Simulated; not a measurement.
Spin polarisation of the 6d3 shell in Db. Start: [Rn] 5f14 6d(up 1.5, down 1.5) 7s2; electrons of 6d are moved from spin down to spin up, other shells keep equal spins. Method: scalar-relativistic Kohn-Sham, LDA (Slater exchange, Perdew-Wang correlation), spin-polarised, spherical densities, point nucleus; computed with a radial shooting solver on a logarithmic mesh with Libxc functionals.

| moment (Bohr magnetons) | E - E(0) (eV) | e(6d up) (eV) | e(6d down) (eV) | 7s down minus up (eV) | 5f down minus up (eV) | 6p down minus up (eV) |
|---|---|---|---|---|---|---|
| 0 | 0.000 | -3.106 | -3.106 | 0.000 | 0.000 | 0.000 |
| 0.75 | -0.060 | -3.255 | -2.935 | 0.290 | 0.070 | 0.240 |
| 1.5 | -0.240 | -3.383 | -2.742 | 0.583 | 0.139 | 0.480 |
| 2.25 | -0.541 | -3.488 | -2.523 | 0.880 | 0.208 | 0.719 |
| 3 | -0.964 | -3.569 | -2.278 | 1.183 | 0.277 | 0.957 |

At moment 3 the spin-polarisation energy is -0.964 eV and the 6d exchange splitting 1.291 eV, that is 0.430 eV per Bohr magneton; E = -I m^2/4 would give I = 0.428 eV.

Run times: 5 timed runs behind this took 0.54 to 0.58 s of wall time each (median 0.56 s), on one thread (processor not recorded).
